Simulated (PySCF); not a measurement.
HCu, singlet, geometry from GFN2-xTB (such geometries of metal compounds can be far from the true shape).

Here is a job for PySCF.
```python
from pyscf import gto, scf, dft

mol = gto.M(
    atom='''
Cu   -0.00000000   -0.00000000   -0.04747396
H     0.00000000    0.00000000    1.37674489
''',
    basis='cc-pvdz',
    verbose=4,
)

mf = dft.RKS(mol)
mf.xc = 'camb3lyp'
mf.grids.atom_grid = (99, 590)
mf.grids.prune = None
mf.kernel()
```

What does this run give for the HOMO energy, dipole moment, nuclear repulsion energy?


```
Property                       Value
------------------------  ----------
HOMO energy                 -8.01 eV
dipole moment                 2.81 D
nuclear repulsion energy  10.7751 Eh
```
